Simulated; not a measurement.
C2H6F2OSi can be A, `C[SiH](F)OCF`, or B, `COC(F)(F)[SiH3]`.

Isolated molecules relaxed with PBE0-D4/def2-TZVP; ΔE leaves out vibrations. CBS: MP2 limit from def2 TZ/QZ plus the TZ coupled-cluster correction, frozen cores. DFT in def2-TZVPP. B3LYP here is the variant with VWN-RPA as its local correlation; programs differ in this. Each species was taken in one conformer, which may not be the lowest.

A:

```xyz
12

C    -0.674   -0.398    1.584
Si    0.645    0.502    0.664
F     1.929   -0.448    0.557
O     0.203    0.917   -0.866
C     0.028    0.072   -1.933
F    -1.021   -0.792   -1.699
H    -0.346   -0.632    2.600
H    -0.932   -1.329    1.075
H    -1.577    0.215    1.648
H     1.060    1.771    1.294
H    -0.229    0.669   -2.811
H     0.914   -0.545   -2.113
```

B:

```xyz
12

C     1.350    0.267   -1.502
O     0.262   -0.310   -0.777
C    -0.040    0.261    0.406
F     1.050    0.253    1.241
F    -0.326    1.594    0.242
Si   -1.524   -0.653    1.224
H     2.275    0.205   -0.927
H     1.137    1.306   -1.756
H     1.441   -0.323   -2.412
H    -1.805    0.018    2.515
H    -1.134   -2.066    1.436
H    -2.686   -0.553    0.311
```

(1) Which is lower in electronic energy at CCSD(T)/CBS, and by how much? (Best estimate.)

(2) Give E(B) − E(A) in kcal/mol with LDA (SPW92), CCSD/def2-TZVPP, B2PLYP, BLYP-D4, B3LYP, B3LYP-D4, HF/def2-TZVPP. (Estimate.)

(3) Does the order hold for the free energy at 298.15 K (harmonic terms from PBE0-D4)? (Estimate.)

Largest T1 diagnostic: 0.012.

Answers

(1) The calculation gave: A, by 93.1 kcal/mol.

(2) Computed: LDA (SPW92) 83.1, CCSD/def2-TZVPP 92.5, B2PLYP 92.1, BLYP-D4 87.1, B3LYP 89.8, B3LYP-D4 90.0, HF/def2-TZVPP 94.0. None reverses the order clearly.

(3) The program gave: Yes: G(B) − G(A) = +90.4 kcal/mol, for one conformer each. Modes under 60 cm⁻¹, often nearly free rotors, make the harmonic entropy too high.

From PBE to PBE0 (25 % exact exchange), in def2-TZVPP and without D4, E(B) − E(A) moves by +3.5 kcal/mol. At CCSD(T), def2-SVP lies −15.0 kcal/mol from the extrapolated value and def2-TZVPP −1.8 kcal/mol.

Wall times of runs on species here (12 atoms): BLYP-D4/def2-TZVPP single point (2 runs), 1.7 to 2.1 s each; PBE0-D4/def2-TZVPP single point (2 runs), 2.6 to 2.8 s each; B3LYP-D4/def2-TZVPP single point (2 runs), 4 to 4.4 s each; PBE0-D4/def2-TZVP relaxation (2 runs), 21 to 44 s each; PBE0-D4/def2-TZVP vibrational analysis (2 runs), 2.6 to 2.9 min each; CCSD(T)/def2-TZVPP single point (2 runs), 3.3 to 4.9 min each. They ran on 4 threads of Arm Neoverse V2 or Intel Xeon Platinum 8488C. The hosts were shared, so the times are rough. The program was a development build.
